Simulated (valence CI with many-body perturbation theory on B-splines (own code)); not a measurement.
Md XCVI: E2, M1, M2 decay

Calculated by configuration interaction combined with many-body perturbation theory (CI+MBPT): four valence electrons over a frozen Dirac-Fock core [He], a basis of 11 s, 11 p, 9 d, 7 f, 5 g, 2 h, 1 i functions for each j, with the one-electron correlation potential Σ1, the two-electron term Σ2, the three-electron term Σ3, Breit, model QED; selected CI, second order for the rest (own B-spline code, finite nucleus).

No measured spectrum was set against this ion. As an estimate, large intervals hold to a few tenths of a per cent, small ones and those within an open d or f shell to about a per cent. Among the levels kept, up to 330 cm⁻¹ of a level comes from second order outside the variational space, and about a tenth of that is noise between levels of different J, which matters for small intervals.

Lines 1 to 50 of 54 in falling wavelength, among levels below 253500 × 10³ cm⁻¹, chosen from the decays that carry over 1 % of a level's rate. Wavelengths and rates use the calculated energies. Electric multipoles are in the length gauge, E1 and E2 with the static RPA response of the core. Weak lines are less certain than strong ones. Lines between different terms over intervals too small for the method are left out, as are lines whose strength nearly cancels. The highest levels of a list are the least certain.

Levels are named by their leading jj configuration (3d3/2^4 stands for four electrons in 3d with j = 3/2), which in mixed levels can hold well under half, so a name can repeat and another be missing. Letters in brackets count levels of one name in rising energy.

```tsv
λ vac (nm)	Upper	Lower	Type	A (s⁻¹)	Branch %
0.1946	(2s 2p1/2 2p3/2^2) J=2 [a]	(2s 2p1/2^2 2p3/2) J=2	M1	1.64e+12	1.9
0.1937	(2s^2 2p1/2 2p3/2) J=1	(2s^2 2p1/2^2) J=0	M1	1.44e+12	100.0
0.1933	(2s^2 2p1/2 2p3/2) J=2	(2s^2 2p1/2^2) J=0	E2	3.13e+10	100.0
0.1917	(2s^2 2p3/2 3p1/2) J=1	(2s^2 2p1/2 3p1/2) J=0	M1	7.40e+11	1.6
0.1914	(2s^2 2p3/2^2) J=2	(2s^2 2p1/2 2p3/2) J=2	M1	1.11e+12	23.7
0.1914	(2s^2 2p3/2^2) J=2	(2s^2 2p1/2 2p3/2) J=2	E2	5.74e+10	1.2
0.1910	(2s^2 2p3/2^2) J=2	(2s^2 2p1/2 2p3/2) J=1	M1	1.10e+12	23.5
0.1907	(2s^2 2p3/2 3p3/2) J=3	(2s^2 2p1/2 3p3/2) J=2	M1	1.12e+12	1.4
0.1907	(2s^2 2p3/2 3p3/2) J=1	(2s^2 2p1/2 3p3/2) J=1	M1	9.09e+11	1.1
0.1891	(2s^2 2p3/2 3p1/2) J=2	(2s^2 2p1/2 3p1/2) J=1	M1	1.12e+12	2.6
0.1885	(2s^2 2p3/2^2) J=0	(2s^2 2p1/2 2p3/2) J=2	E2	8.78e+10	1.8
0.1881	(2s^2 2p3/2^2) J=0	(2s^2 2p1/2 2p3/2) J=1	M1	2.28e+12	46.9
0.1881	(2s^2 2p3/2 3p3/2) J=0	(2s^2 2p1/2 3p3/2) J=1	M1	1.14e+12	1.1
0.1792	(2s 2p1/2^2 2p3/2) J=2	(2s^2 2p1/2^2) J=0	M2	6.90e+09	8.8
0.07623	(2s 2p1/2^2 3p1/2) J=0	(2s 2p1/2^2 2p3/2) J=1	M1	1.67e+12	6.7
0.07571	(2s^2 2p3/2 3p1/2) J=2	(2s^2 2p3/2^2) J=0	E2	3.43e+12	8.0
0.07570	(2s^2 2p3/2 3p1/2) J=1	(2s^2 2p3/2^2) J=0	M1	5.53e+11	1.2
0.07561	(2s^2 2p1/2 3p1/2) J=1	(2s^2 2p1/2 2p3/2) J=2	E2	8.84e+12	42.8
0.07561	(2s^2 2p1/2 3p1/2) J=1	(2s^2 2p1/2 2p3/2) J=2	M1	1.42e+12	6.9
0.07559	(2s 2p1/2^2 3p1/2) J=0	(2s 2p1/2^2 2p3/2) J=2	E2	1.77e+13	70.2
0.07555	(2s^2 2p1/2 3p1/2) J=1	(2s^2 2p1/2 2p3/2) J=1	E2	8.85e+12	42.9
0.07555	(2s^2 2p1/2 3p1/2) J=1	(2s^2 2p1/2 2p3/2) J=1	M1	2.86e+11	1.4
0.07524	(2s^2 2p3/2 3p1/2) J=2	(2s^2 2p3/2^2) J=2	E2	1.24e+13	29.1
0.07524	(2s^2 2p3/2 3p1/2) J=2	(2s^2 2p3/2^2) J=2	M1	8.50e+11	2.0
0.07524	(2s^2 2p3/2 3p1/2) J=1	(2s^2 2p3/2^2) J=2	E2	8.89e+12	19.4
0.07524	(2s^2 2p3/2 3p1/2) J=1	(2s^2 2p3/2^2) J=2	M1	1.41e+12	3.1
0.07519	(2s^2 2p1/2 3p1/2) J=0	(2s^2 2p1/2 2p3/2) J=2	E2	1.77e+13	48.1
0.07513	(2s^2 2p1/2 3p1/2) J=0	(2s^2 2p1/2 2p3/2) J=1	M1	1.65e+12	4.5
0.06775	(2s^2 2p3/2 3p3/2) J=2	(2s^2 2p3/2^2) J=0	E2	3.95e+12	4.8
0.06771	(2s 2p1/2^2 3p3/2) J=2	(2s 2p1/2^2 2p3/2) J=2	E2	6.36e+12	1.3
0.06765	(2s^2 2p1/2 3p3/2) J=2	(2s^2 2p1/2 2p3/2) J=2	E2	6.86e+12	10.8
0.06764	(2s^2 2p1/2 3p3/2) J=1	(2s^2 2p1/2 2p3/2) J=2	E2	4.92e+12	8.9
0.06760	(2s^2 2p1/2 3p3/2) J=2	(2s^2 2p1/2 2p3/2) J=1	E2	2.97e+12	4.7
0.06759	(2s^2 2p1/2 3p3/2) J=1	(2s^2 2p1/2 2p3/2) J=1	E2	4.95e+12	9.0
0.06755	(2s^2 2p3/2 3p3/2) J=3	(2s^2 2p3/2^2) J=2	E2	7.87e+12	9.8
0.06755	(2s^2 2p3/2 3p3/2) J=1	(2s^2 2p3/2^2) J=2	E2	7.79e+12	9.8
0.06722	(2s^2 2p3/2 3p3/2) J=0	(2s^2 2p3/2^2) J=2	E2	2.00e+13	20.0
0.05011	(2s^2 2p1/2 3p3/2) J=2	(2s^2 2p1/2^2) J=0	E2	1.01e+13	15.8
0.05010	(2s^2 2p1/2 3p3/2) J=1	(2s^2 2p1/2^2) J=0	M1	1.24e+12	2.2
0.04997	(2s^2 2p1/2 4p3/2) J=1	(2s^2 2p1/2 2p3/2) J=2	E2	3.34e+12	1.8
0.04997	(2s^2 2p1/2 4p3/2) J=2	(2s^2 2p1/2 2p3/2) J=2	E2	2.38e+12	1.3
0.04994	(2s^2 2p1/2 4p3/2) J=1	(2s^2 2p1/2 2p3/2) J=1	E2	2.41e+12	1.3
0.04993	(2s^2 2p3/2 3p3/2) J=3	(2s^2 2p1/2 2p3/2) J=2	E2	5.30e+12	6.6
0.04993	(2s^2 2p3/2 3p3/2) J=3	(2s^2 2p1/2 2p3/2) J=2	M1	9.56e+11	1.2
0.04993	(2s^2 2p3/2 3p3/2) J=1	(2s^2 2p1/2 2p3/2) J=2	E2	9.91e+12	12.5
0.04991	(2s^2 2p3/2 3p3/2) J=3	(2s^2 2p1/2 2p3/2) J=1	E2	8.06e+12	10.0
0.04990	(2s^2 2p3/2 3p3/2) J=1	(2s^2 2p1/2 2p3/2) J=1	E2	9.17e+11	1.2
0.04990	(2s^2 2p3/2 3p3/2) J=1	(2s^2 2p1/2 2p3/2) J=1	M1	8.82e+11	1.1
0.04984	(2s^2 2p3/2 3p3/2) J=2	(2s^2 2p1/2 2p3/2) J=2	E2	9.32e+12	11.4
0.04981	(2s^2 2p3/2 3p3/2) J=2	(2s^2 2p1/2 2p3/2) J=1	E2	3.45e+12	4.2
```

Timing: the run behind this took 4.1 min of wall time on one thread of Intel Xeon Platinum 8259CL (Skylake/Cascade Lake). The host was shared with other jobs, which can slow a run.
